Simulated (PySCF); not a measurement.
C5H11, charge +1, triplet, geometry from GFN2-xTB of the parent state (a state made from the parent by changing its charge; the spin is typed, not shown lowest); MP2/3-21G in PySCF.

Input for PySCF:
```python
from pyscf import gto, scf, mp

mol = gto.Mole()
mol.atom = '''
    C    -1.86322084   -0.26249423    0.81633593
    C    -0.98166494    0.83254935    0.38076256
    C    -0.16223408    0.47199011   -0.86724929
    C     0.79874315   -0.69281539   -0.62707033
    C     1.97056503   -0.32541017    0.27536823
    H    -2.04954554   -0.44739525    1.85550543
    H    -2.40029132   -0.84043383    0.08905334
    H    -1.58444871    1.72046316    0.12459824
    H    -0.32066128    1.13388378    1.19589314
    H    -0.85335877    0.20063816   -1.66841816
    H     0.40285723    1.34766018   -1.19473533
    H     0.24190779   -1.52052792   -0.18170466
    H     1.18863768   -1.02981834   -1.59067616
    H     2.65618177   -1.16518317    0.36401183
    H     2.51746774    0.52111854   -0.13539365
    H     1.62812360   -0.06332318    1.27298319
'''
mol.basis = '3-21g'
mol.charge = 1
mol.spin = 2
mol.verbose = 4
mol.build()

mf = scf.UHF(mol)
mf.kernel()

pt = mp.MP2(mf)
pt.kernel()
print('E(MP2) = %.10f' % pt.e_tot)
mf.analyze()
```

Output, abridged:

```
PySCF version 2.14.0

[INPUT] verbose = 4
[INPUT] num. atoms = 16
[INPUT] num. electrons = 40
[INPUT] charge = 1
[INPUT] spin (= nelec alpha-beta = 2S) = 2
[INPUT] symmetry False subgroup None
[INPUT] Mole.unit = angstrom
[INPUT] Symbol           X                Y                Z      unit          X                Y                Z       unit  Magmom
[...]
nuclear repulsion = 182.849438598786
number of shells = 47
number of NR pGTOs = 108
number of NR cGTOs = 67
basis = 3-21g
ecp = {}

******** <class 'pyscf.scf.uhf.UHF'> ********
method = UHF
initial guess = minao
damping factor = 0
level_shift factor = 0
DIIS = <class 'pyscf.scf.diis.CDIIS'>
diis_start_cycle = 1
diis_space = 8
diis_damp = 0
SCF conv_tol = 1e-09
SCF conv_tol_grad = None
SCF max_cycles = 50
direct_scf = True
direct_scf_tol = 1e-13
number electrons alpha = 21  beta = 19
Set gradient conv threshold to 3.16228e-05
init E= -195.268421798361

cycle= 1 E= -194.106138958384  delta_E= 1.16  |g|= 0.341  |ddm|= 2.39
cycle= 2 E= -194.189695721505  delta_E= -0.0836  |g|= 0.139  |ddm|=  0.6
cycle= 3 E= -194.201634865015  delta_E= -0.0119  |g|= 0.0461  |ddm|= 0.171
cycle= 4 E= -194.204542848629  delta_E= -0.00291  |g|= 0.0184  |ddm|= 0.0909
cycle= 5 E= -194.20560170406  delta_E= -0.00106  |g|= 0.0159  |ddm|= 0.0414
cycle= 6 E= -194.206523193622  delta_E= -0.000921  |g|= 0.0112  |ddm|= 0.0466
cycle= 7 E= -194.20746675309  delta_E= -0.000944  |g|= 0.00985  |ddm|= 0.0559
cycle= 8 E= -194.208114272544  delta_E= -0.000648  |g|= 0.00854  |ddm|= 0.0432
cycle= 9 E= -194.209157874228  delta_E= -0.00104  |g|= 0.00614  |ddm|= 0.0828
cycle= 10 E= -194.209620193539  delta_E= -0.000462  |g|= 0.00538  |ddm|= 0.0442
cycle= 11 E= -194.209972833302  delta_E= -0.000353  |g|= 0.00474  |ddm|= 0.0382
cycle= 12 E= -194.210193814923  delta_E= -0.000221  |g|= 0.00486  |ddm|= 0.0253
cycle= 13 E= -194.210365598934  delta_E= -0.000172  |g|= 0.00456  |ddm|= 0.0192
cycle= 14 E= -194.210522335629  delta_E= -0.000157  |g|= 0.00459  |ddm|= 0.0186
cycle= 15 E= -194.210867175515  delta_E= -0.000345  |g|= 0.00433  |ddm|= 0.0396
cycle= 16 E= -194.211339046637  delta_E= -0.000472  |g|= 0.0042  |ddm|= 0.0566
cycle= 17 E= -194.211788378639  delta_E= -0.000449  |g|= 0.00413  |ddm|= 0.0563
cycle= 18 E= -194.211928832329  delta_E= -0.00014  |g|= 0.00413  |ddm|= 0.0176
cycle= 19 E= -194.211826645185  delta_E= 0.000102  |g|= 0.00413  |ddm|= 0.0133
cycle= 20 E= -194.211841573066  delta_E= -1.49e-05  |g|= 0.00426  |ddm|= 0.00876
[...]
SCF not converged.
E(UMP2) = -194.649514444166  E_corr = -0.437943937990706
E(SCS-UMP2) = -194.655319245645  E_corr = -0.44374873946932
E(MP2) = -194.6495144442
Total Energy =                        -194.211570506175605
[...]
spin_pop of  8 H 2s        0.00110
spin_pop of  9 H 1s        0.02559
spin_pop of  9 H 2s        0.00089
spin_pop of  10 H 1s       -0.01127
spin_pop of  10 H 2s        0.00035
spin_pop of  11 H 1s        0.00255
spin_pop of  11 H 2s        0.00065
spin_pop of  12 H 1s        0.10600
spin_pop of  12 H 2s        0.00218
spin_pop of  13 H 1s        0.00270
spin_pop of  13 H 2s        0.00013
spin_pop of  14 H 1s       -0.00079
spin_pop of  14 H 2s        0.00001
spin_pop of  15 H 1s        0.01397
spin_pop of  15 H 2s        0.00026
 ** Mulliken Spin Density (per atom)  **
spin density of  0 C =      1.10616
spin density of  1 C =      0.30206
spin density of  2 C =      0.35177
spin density of  3 C =      0.07291
spin density of  4 C =      0.00757
spin density of  5 H =     -0.02942
spin density of  6 H =     -0.04406
spin density of  7 H =      0.05330
spin density of  8 H =      0.03650
spin density of  9 H =      0.02647
spin density of  10 H =     -0.01093
spin density of  11 H =      0.00320
spin density of  12 H =      0.10819
spin density of  13 H =      0.00283
spin density of  14 H =     -0.00078
spin density of  15 H =      0.01424
 ** Mulliken pop alpha/beta on meta-lowdin orthogonal AOs **
 ** Mulliken pop       alpha | beta **
In total            21.00000 | 19.00000
 ** Mulliken atomic charges   ( Nelec_alpha | Nelec_beta ) **
charge of  0C =     -0.19223  (     3.64919      2.54304 )
charge of  1C =     -0.02499  (     3.16353      2.86146 )
charge of  2C =     -0.04711  (     3.19944      2.84767 )
charge of  3C =     -0.12591  (     3.09941      3.02650 )
charge of  4C =     -0.26753  (     3.13755      3.12998 )
charge of  5H =      0.15728  (     0.40665      0.43607 )
charge of  6H =      0.13795  (     0.40900      0.45305 )
charge of  7H =      0.17469  (     0.43931      0.38600 )
charge of  8H =      0.18165  (     0.42742      0.39092 )
charge of  9H =      0.17500  (     0.42574      0.39926 )
charge of  10H =      0.15680  (     0.41614      0.42706 )
charge of  11H =      0.13194  (     0.43563      0.43243 )
charge of  12H =      0.19123  (     0.45848      0.35029 )
charge of  13H =      0.13244  (     0.43519      0.43237 )
charge of  14H =      0.10980  (     0.44471      0.44549 )
charge of  15H =      0.10899  (     0.45262      0.43839 )

WARN: System has nonzero charge 1; the dipole moment is origin-dependent.
Location of origin: [0. 0. 0.]

Dipole moment(X, Y, Z, Debye): -1.13505,  1.05179, -0.88880
```

Convergence was not reached.
